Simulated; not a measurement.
Reaction (ligand exchange at a B–C bond): `B/C=C(/C)F` + `C#CS` → `BSC#C` + `C=C(C)F`

Isolated molecules relaxed with PBE0-D4/def2-TZVP; ΔE leaves out vibrations. CCSD(T)/CBS is the MP2 limit (def2-TZVPP, def2-QZVPP) plus CCSD(T) − MP2 in def2-TZVPP, frozen cores. This one scheme is used for every species. DFT in def2-TZVPP. B3LYP here is the variant with VWN-RPA as its local correlation; programs differ in this. Each species was taken in one conformer, which may not be the lowest.

`B/C=C(/C)F`:

```xyz
11

B    -0.210   -1.790    1.190
C    -0.544   -0.559    0.359
C     0.368    0.269   -0.172
C     0.144    1.483   -0.986
F     1.671    0.047    0.008
H    -1.091   -2.472    1.626
H     0.925   -2.088    1.414
H    -1.572   -0.278    0.147
H     0.636    1.375   -1.957
H     0.592    2.350   -0.493
H    -0.919    1.662   -1.137
```

`C#CS`:

```xyz
5

C     0.319   -1.135   -0.417
C    -0.171   -0.085   -0.092
S    -0.976    1.335    0.304
H     0.765   -2.059   -0.700
H     0.063    1.943    0.905
```

`BSC#C`:

Cartesian coordinates in Å:
```
B 0.056 0.307 -0.674
S -0.201 1.829 0.610
C -0.144 0.266 1.081
C -0.016 -0.908 0.700
H 1.174 0.315 -1.086
H -0.928 0.165 -1.330
H 0.060 -1.973 0.699
```

`C=C(C)F`:

Z-matrix (Å, degrees):
```
C
C 1 1.480
H 1 1.093 2 110.3
H 1 1.093 2 110.3 3 118.5
H 1 1.089 2 110.7 3 -120.7
F 2 1.347 1 111.9 3 -59.2
C 2 1.321 1 128.8 3 120.8
H 7 1.082 2 120.9 1 180.0
H 7 1.080 2 120.0 1 -0.0
```

Task: Is it downhill or uphill in electronic energy at CCSD(T)/CBS, and by how much? (Estimate.)

Result: the program gave: Downhill: ΔE = -27.4 kJ/mol.

Task: What do these levels give: CAM-B3LYP-D4, B3LYP, BHLYP, RPA@PBE/def2-TZVPP, CCSD/def2-SVP, MP2/def2-QZVPP? (An estimate is asked.)

Result: the program gave: CAM-B3LYP-D4 -8.8, B3LYP -8.6, BHLYP 2.5, RPA@PBE/def2-TZVPP -26.5, CCSD/def2-SVP -13.1, MP2/def2-QZVPP -43.6 kJ/mol.

Task: What do rigid-rotor, harmonic-oscillator terms from PBE0-D4/def2-TZVP frequencies (298.15 K, 1 bar) make of the CCSD(T)/CBS value? (Estimate.)

Result: Computed: ΔZPE = +8.3 kJ/mol, ΔH = -21.6 kJ/mol, ΔS = -11 J/(mol·K), ΔG = -18.2 kJ/mol.

Largest T1 diagnostic among the species: 0.014.

From BLYP to BHLYP (50 % exact exchange), in def2-TZVPP and without D4, ΔE moves by +12.6 kJ/mol. Leaving LDA and LC-ωPBE aside and taking each functional with its dispersion term where it has one, the values, not all of them listed here, spread over 44.9 kJ/mol, from PBE-D4 to BHLYP-D4. LDA lies −18.0 kJ/mol from PBE without D4. In def2-TZVPP, CCSD(T) changes the Hartree–Fock value by −66.1 kJ/mol (the triples alone add −12.3 kJ/mol) and MP2 changes it by −82.6 kJ/mol.

Wall-clock times of runs on species here (5 to 11 atoms): CCSD(T)/def2-SVP single point (4 runs), 0.8 to 7 s each on 2 to 4 threads; BHLYP-D4/def2-TZVPP single point (4 runs), 1.4 to 3.8 s each on 2 to 4 threads; CAM-B3LYP-D4/def2-TZVPP single point (4 runs), 1.6 to 4.2 s each on 2 to 4 threads; MP2/def2-QZVPP single point (3 runs), 9.5 to 29 s each on 2 to 4 threads; CCSD(T)/def2-TZVPP single point (4 runs), 11 s to 2.9 min each on 2 to 4 threads; CCSD(T)/def2-QZVPP single point, 2.2 min on 2 threads. They ran on various Arm Neoverse and Intel Xeon processors (where recorded). Some hosts were shared, and the program was a development build.
